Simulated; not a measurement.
Results of a calculation; reference values are marked as such.
Cf39+, 59 electrons, occupied as [Kr] 4d10 4f13 (the NIST ground configuration).

Code: a radial shooting solver on a logarithmic mesh with Libxc functionals. Model: Dirac Kohn-Sham, relativistic LDA (MacDonald-Vosko exchange, VWN5 correlation), spin-unpolarised, spherical densities, finite nucleus; open shells fill j = l - 1/2 first; Fermi nuclear charge, rms radius 5.84 fm (estimated from 0.836 A^(1/3) + 0.57 fm).

Energy parts (hartree):
part                       energy
total                 -32174.1706
kinetic                40771.9311
electron-nucleus      -81271.5118
Hartree                 8707.0184
exchange-correlation    -381.6083

Orbitals (lengths in bohr, moments of r in powers of bohr; <r^-3> diverges for s and p1/2; r(90%) holds 90 % of the orbital's charge):
orbital,occ.,eigenvalue (hartree),r(90%),<r>,<1/r>,<r^-3>,small-component weight
1s1/2,2,-4976.165,0.0233,0.01247,136.9,-,1.47e-01
2s1/2,2,-994.0089,0.0818,0.05141,35.16,-,3.51e-02
2p1/2,2,-963.9791,0.0703,0.04122,35.16,-,3.53e-02
2p3/2,4,-773.5021,0.0849,0.05222,24.46,44120,2.91e-02
3s1/2,2,-292.4037,0.198,0.1339,12.74,-,1.22e-02
3p1/2,2,-278.4446,0.190,0.1251,12.66,-,1.22e-02
3p3/2,4,-233.5315,0.217,0.1447,9.814,11330,1.04e-02
3d3/2,4,-211.5364,0.193,0.1241,9.726,2039,1.03e-02
3d5/2,6,-202.6801,0.200,0.1298,9.187,1511,9.82e-03
4s1/2,2,-111.2475,0.408,0.2855,5.564,-,4.69e-03
4p1/2,2,-104.7560,0.408,0.2819,5.467,-,4.60e-03
4p3/2,4,-92.15633,0.456,0.3171,4.493,3252,3.92e-03
4d3/2,4,-81.86583,0.454,0.3086,4.343,564.6,3.73e-03
4d5/2,6,-79.52455,0.467,0.3184,4.156,408.2,3.57e-03
4f5/2,6,-66.04106,0.450,0.2963,3.947,108.1,3.26e-03
4f7/2,7,-65.36608,0.455,0.3008,3.878,100.6,3.20e-03

The highest occupied level is 4f7/2 at -1778.7 eV. Summed over all electrons, <r^2> = 3.678 bohr^2, which gives a Langevin (diamagnetic) susceptibility term of -2.91 x 10^-6 cm^3/mol. The electron density at the nucleus is 1.005e+07 e/bohr^3. The density falls to 0.001 e/bohr^3 at r = 0.99 bohr. For comparison, the ionisation energy in NIST's Atomic Spectra Database is 1700 eV (theoretical). In exact Kohn-Sham theory the highest level is minus the ionisation energy, but local and semilocal functionals leave it too shallow, through self-interaction and a potential that decays too fast; potentials with the right tail come closer.

Beside tabulated values, note that spin-unpolarised runs miss the spin-polarisation part of the exchange energy of open shells.

Cost: the run behind this took 0.12 s on one thread (processor not recorded).
